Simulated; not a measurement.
Results of a calculation; reference values are marked as such.
Charge is removed step by step from the 7p up level of Lr, starting from [Rn] 5f14 7s2 7p(up 1, down 0). Code: a radial shooting solver on a logarithmic mesh with Libxc functionals. Model: scalar-relativistic Kohn-Sham, PBE, spin-polarised, spherical densities, finite nucleus; Fermi nuclear charge, rms radius 5.95 fm (estimated from 0.836 A^(1/3) + 0.57 fm).

| removed (e) | E - E(0) (eV) | eigenvalue (eV) | E minus straight line (eV) |
|---|---|---|---|
| 0 | 0.000 | -2.120 | 0.000 |
| 0.1 | 0.230 | -2.484 | -0.171 |
| 0.2 | 0.497 | -2.854 | -0.305 |
| 0.3 | 0.801 | -3.231 | -0.402 |
| 0.4 | 1.143 | -3.611 | -0.461 |
| 0.5 | 1.523 | -3.996 | -0.482 |
| 0.6 | 1.941 | -4.385 | -0.464 |
| 0.7 | 2.399 | -4.778 | -0.407 |
| 0.8 | 2.896 | -5.173 | -0.311 |
| 0.9 | 3.433 | -5.570 | -0.175 |
| 1 | 4.009 | -5.958 | 0.000 |

Removing the whole electron costs 4.009 eV by Delta-SCF, against 2.120 eV from minus the eigenvalue at the starting occupation. Slater's transition state (half an electron removed) gives 3.996 eV. Integrating minus the eigenvalue over the occupation (Janak's theorem) gives 4.012 eV. In this scalar-relativistic scheme the density is built from large components alone, so the theorem holds only approximately. The mean slope of the eigenvalue, de/dn, is 3.84 eV per electron. Ionisation energy of Lr in the NIST Atomic Spectra Database: 4.96 eV (measured).

Beside tabulated values, note that scalar-relativistic runs lack spin-orbit coupling.

Run times: 11 timed runs behind this took 0.41 to 0.62 s of wall time each (median 0.56 s), on one thread (processor not recorded).
